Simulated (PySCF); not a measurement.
## Unknown compound

Molecular formula: C$_{5}$H$_{10}$NPSi. Simulated spectra:

1H NMR (400 MHz, computed): δ 6.05 (m, 1H), 5.87 (m, 1H), 2.12 (s, 3H), 2.09 (s, 1H), 1.33 (m, 2H), 0.75 (br s, 2H).

13C{1H} NMR (computed): δ 154.5, 132.1, 102.9, 93.1, 25.5.

- geometry: GFN2-xTB
- NMR shieldings at PBE0/pcSseg-1/GIAO
- run in PySCF 2.14
- gas phase, a single conformation, no relativistic terms, one averaged value for each set of equivalent atoms

Referencing at the same level of theory: 1H (σ = 31.72 ppm), 13C (σ = 186.93 ppm) vs TMS.

**Question.** Choose the structure that fits.
A. C=C[C@@H](C#N)[Si@H](C)P
B. C=C[C@@H](C#N)[Si@@H](C)P
C. C[C@@]1(C#N)C[C@@H]1[SiH2]P
D. N#C[C@@H]1CC[C@H]1[SiH2]P
E. C#C[Si@@](N)(P)C(=C)C
F. C[C@@]1(C#N)C[C@H]1[SiH2]P

**Answer.** E. 

5 carbon signals for 5 carbons: no two carbons are equivalent. Carbon types of the structure: 2 × C, 1 × CH, 1 × CH2, 1 × CH3, leaving 4 H on heteroatoms. δC 154.5: fully substituted alkene carbon; as expected for a trigonal carbon in a double bond. δC 132.1: terminal =CH2 carbon; as expected for a trigonal carbon in a double bond. δC 102.9: terminal alkyne carbon; sp carbons lie upfield of alkene carbons because the cylindrical π system leaves one tensor component strongly shielded. δC 93.1: alkyne carbon; the triple bond shields along its axis, which puts it between sp3 and sp2 carbons. δC 25.5: allylic methyl carbon; aliphatic region, no heteroatom directly attached.

The others: C=C[C@@H](C#N)[Si@H](C)P would give 7 signals for carbon-bound and other non-exchanging H, not 5; C[C@@]1(C#N)C[C@H]1[SiH2]P would give 7 signals for carbon-bound and other non-exchanging H, not 5; C=C[C@@H](C#N)[Si@@H](C)P would give 7 signals for carbon-bound and other non-exchanging H, not 5; N#C[C@@H]1CC[C@H]1[SiH2]P would give 9 signals for carbon-bound and other non-exchanging H, not 5; C[C@@]1(C#N)C[C@@H]1[SiH2]P would give 7 signals for carbon-bound and other non-exchanging H, not 5.

Exchangeable OH/NH protons stand at their gas-phase positions; hydrogen bonding in a real sample shifts them, mostly to higher δ. Splittings by 31P in the carbon and heteronuclear signals aren't shown, as no couplings were computed. Shifts are as computed. Against solution values, carbons near 30 ppm lie about +3 ppm off and those near 130 ppm about +5 ppm. Of 1211 compounds with measured shifts, 218 miss one by over three times the rms of a fit or turn the order of signals round; such compounds aren't used in these exercises. No couplings were computed; multiplicities are counted from neighbouring protons, with m where these are inequivalent, close in shift, in a saturated or five-membered ring or joined by F or P, and br s for small geminal =CH2 splittings.

Time and hardware: 6 timed runs behind this (PBE0/pcSseg-1 NMR shielding; inputs of 18 atoms) needed 35 s to 2.4 min of wall time each (median 2.1 min), on one thread of various Arm Neoverse and Intel Xeon processors. The hosts were shared with other jobs, which can slow a run.
